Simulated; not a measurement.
Reactions of C₂H₅BrO₂ (`COC(O)Br`).

Isolated molecules relaxed with PBE0-D4/def2-TZVP; ΔE leaves out vibrations. CBS: MP2 limit from def2 TZ/QZ plus the TZ coupled-cluster correction, frozen cores. This one scheme is used for every species, atoms too. For atomizations the MP2-based limit and the directly extrapolated one differ by several kJ/mol either way, and by 10 to 25 for some Ge, Se and Sn compounds, so smaller differences from it don't rank the levels. No spin–orbit coupling; open shells (•) take unrestricted orbitals. Spin–orbit coupling would lower the free atoms: a little for C, O; clearly for Br. For Br, Ga outer-core shells are correlated without core-valence functions, so the limit isn't a true one: a few kJ/mol of doubt a bond, and 10 to 20 or more in all where bonds break to atoms. Scalar relativity is left out up to krypton. Each species was taken in one conformer, which may not be the lowest.

**Question.** Order these by ΔE at CCSD(T)/CBS, lowest first. (An estimate is asked.)
A. `COC(O)Br` + NH₃ → `COC(N)O` + HBr
B. `COC(O)Br` → Br• + 2 C• + 5 H• + 2 O•
C. `COC(O)Br` → `[CH2]` (triplet) + `OC(O)Br`
D. `COC(O)Br` + `O[SiH3]` → `O[SiH2]C(O)Br` + CH₃OH
E. `COC(O)Br` + `[OH][Ga]([Cl])[Cl]` → `C[O][Ga]([Cl])[Cl]` + `OC(O)Br`

**Answer.** D (-8.7 kcal/mol), A (-2.7 kcal/mol), E (+4.4 kcal/mol), C (+94.2 kcal/mol), B (+876.6 kcal/mol).

Largest T1 diagnostic: 0.013, for `C[O][Ga]([Cl])[Cl]`.

Wall times of runs on species here (2 to 12 atoms): PBE0-D4/def2-TZVP relaxation (11 runs), 2.4 to 46 s each; PBE0-D4/def2-TZVP vibrational analysis (10 runs), 1.9 s to 3 min each. They ran on 2 to 4 threads of various AMD EPYC, Arm Neoverse and Intel Xeon processors (where recorded). Some hosts were shared with other jobs. The program was a development build.
